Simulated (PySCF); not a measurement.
Dipole polarisabilities along the halogens, charge +1

Calculated with PySCF 2.14 for the ground configurations, without spin-orbit coupling: coupled response for Hartree-Fock and DFT. Mean α in bohr³, C₆ of like pairs in atomic units.

| species | α UHF | α PBE | α PBE0 | C₆ UHF | C₆ PBE | C₆ PBE0 |
| --- | --- | --- | --- | --- | --- | --- |
| F⁺ [He] 2s2 2p4 (aug-cc-pV5Z, non-relativistic) | 1.720 | 1.885 | 1.824 | 3.131 | 3.529 | 3.385 |
| Cl⁺ [Ne] 3s2 3p4 (aug-cc-pV(5+d)Z, non-relativistic) | 8.566 | 8.832 | 8.685 | 40.40 | 41.89 | 41.03 |
| Br⁺ [Ar] 3d10 4s2 4p4 (aug-cc-pV5Z-PP with ECP10MDF, ECP) | 12.30 | 12.84 | 12.57 | 75.95 | 79.96 | 77.89 |
| I⁺ [Kr] 4d10 5s2 5p4 (aug-cc-pV5Z-PP with ECP28MDF, ECP) | 20.11 | 20.65 | 20.28 | 172.7 | 177.7 | 174.0 |
| At⁺ [Xe] 4f14 5d10 6s2 6p4 (aug-cc-pV5Z-PP with ECP60MDF, ECP) | n/a | n/a | 24.07 | n/a | n/a | 239.5 |

The values depend on the diffuse functions of the basis.
